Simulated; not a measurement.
CH₃BO, charge -1, doublet, at a GFN2-xTB geometry (a state made from the parent by changing its charge; the spin is typed, not shown lowest) (a gas-phase anion, which may not be bound at this level); B3LYP/STO-3G.

The program was given this input:
Input:
```yaml
crystal:
  periodic: [false, false, false]
  atoms:
    - {symbol: B, position_ang: [-1.23168269, -0.14355173, -0.44830487]}
    - {symbol: H, position_ang: [-1.75682116, -0.54712582, 0.58014082]}
    - {symbol: H, position_ang: [-1.61456931, 0.98335581, -0.71417730]}
    - {symbol: H, position_ang: [-1.47745118, -0.89102625, -1.38148987]}
    - {symbol: O, position_ang: [1.10898769, 0.14207530, 0.67742759]}
    - {symbol: C, position_ang: [0.35589228, 0.00599207, -0.27706167]}
basis:
  gaussian:
    orbitals: STO-3G
hamiltonian:
  xc: b3lyp
total_charge: -1
magnetization: {spin_polarized: true, initial_magnetization: 1}
```

**Question.** Write the output that the program gives for this input, abridged.

**Answer.** 
```
Functional definition: B3LYP
248 factors; integrals over basis functions are off by at most 4.6e-5 eV
mean field evaluation 1: about -3754.2056 eV, gradient 1.5e1 eV
mean field evaluation 2: about -3753.1770 eV, gradient 2.1e1 eV
mean field evaluation 4: about -3755.8045 eV, gradient 4.9e-1 eV
mean field evaluation 8: about -3755.7539 eV, gradient 2.2e-2 eV
mean field evaluation 16: about -3755.6387 eV, gradient 1.0e0 eV
mean field -3755.75394748 eV, -138.0214118286 hartree, gradient 6.8e-5 eV, S^2 0.750564; 2 other end points of the search recorded, 0 dependent functions left out
reference -3755.75406607 eV, -138.0214161866 hartree; 12, 11 occupied and 6, 7 virtual orbitals, 248 factors
Total energy: -3755.75406607 eV, -138.0214161866 hartree
```
